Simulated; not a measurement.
The gradient vanishes at this geometry of C2H8Ge2 (drawn as C=[CH][GeH2][GeH3]).

```xyz
12

C     -2.5202    -0.5789    -0.0304
C     -1.1893    -0.7012    -0.0029
Ge     0.0482     0.8255    -0.0204
Ge     2.3683     0.0782     0.0401
H     -3.1786    -1.4529    -0.0178
H     -3.0192     0.3938    -0.0665
H     -0.7526    -1.7049     0.0322
H     -0.1902     1.6765    -1.2968
H     -0.2344     1.7408     1.2014
H      2.6441    -0.7491     1.3202
H      3.3354     1.2864     0.0260
H      2.6886    -0.8140    -1.1849
```
Charge 0, spin multiplicity 1.

Question: Is this stationary point a minimum or a saddle point for PBE/def2-TZVP, restricted? Give the evidence from the Hessian.

Answer: First-order saddle, 84i cm⁻¹. Harmonic wavenumbers (cm⁻¹): 84i, 65, 81, 235, 296, 298, 422, 437, 520, 555, 663, 677 (the lowest ones). The lowest imaginary mode moves mainly H6, H7. Stepping along it and relaxing lowers the energy by 1.59 kcal/mol: the bonds are kept (that point against this one: another conformation, C–C–Ge–Ge torsions 114° against 180°), and the point group is then C1 (minimum).
